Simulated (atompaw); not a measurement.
## LDA (PW92) PAW (atompaw) dataset for Th (Z = 90), scalar-relativistic all-electron reference.

atompaw 4.2.0.5 input, output lines left out:

```
Th 90
LDA-PW scalarrelativistic loggrid 2001 logderivrange -5 5 251
7 7 6 5 0 0
7 0 1
7 1 0
6 2 3
5 3 0
0 0 0
c
c
c
c
c
v
v
c
c
c
c
v
v
c
c
c
v
c
v
3
3.00 2.45 2.35 1.90
n
n
y
1.35
n
y
0.75
n
custom rrkj gramschmidtortho sinc
bessel
2.45
3.00
2.55
3.00
3.00
3.00
2.10
2.10
```

**Question.** Is a potential produced?

**Answer.** No. atompaw 4.2.0.5 stopped with "atompaw: The overlap operator has at least one negative eigenvalue!": the overlap operator built from these waves and projectors is not positive definite.

The atompaw run behind this lasted 9.5 s of wall time on one thread (processor not recorded).
